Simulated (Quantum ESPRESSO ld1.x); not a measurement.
Cf21+, configuration [Xe] 4f14 5d9.

Method: scalar-relativistic Kohn-Sham, revPBE, spin-unpolarised, spherical densities, point nucleus; computed with ld1.x of Quantum ESPRESSO 7.5.

Energy parts (hartree):
total: -32801.116
kinetic: 39874.697
electron-nucleus: -82859.836
Hartree: 10696.141
exchange-correlation: -512.118

Orbitals (lengths in bohr, moments of r in powers of bohr):
orbital	occ.	eigenvalue (hartree)	<r^4>
1s	2	-5009.54	1.378e-07
2s	2	-974.192	0.00001828
2p	6	-791.679	0.00001795
3s	2	-263.846	0.0006427
3p	6	-213.975	0.0008110
3d	10	-175.260	0.0006317
4s	2	-82.2291	0.01247
4p	6	-65.9548	0.01792
4d	10	-51.1853	0.02190
4f	14	-36.1137	0.02218
5s	2	-31.3231	0.1881
5p	6	-25.9093	0.2913
5d	9	-20.5519	0.4516

The highest occupied level is 5d at -559.25 eV. For comparison, the ionisation energy in NIST's Atomic Spectra Database is 566 eV (theoretical). In exact Kohn-Sham theory the highest level is minus the ionisation energy, but local and semilocal functionals leave it too shallow, through self-interaction and a potential that decays too fast; potentials with the right tail come closer. Summed over all electrons, <r^2> = 12.63 bohr^2, which gives a Langevin (diamagnetic) susceptibility term of -10 x 10^-6 cm^3/mol.

Beside tabulated values, note that spin-unpolarised runs miss the spin-polarisation part of the exchange energy of open shells, and scalar-relativistic runs lack spin-orbit coupling.

Run time: the run behind this took 0.85 s of wall time on one thread of Intel Xeon at 2.6 GHz. The host was shared with other jobs, which can slow a run.
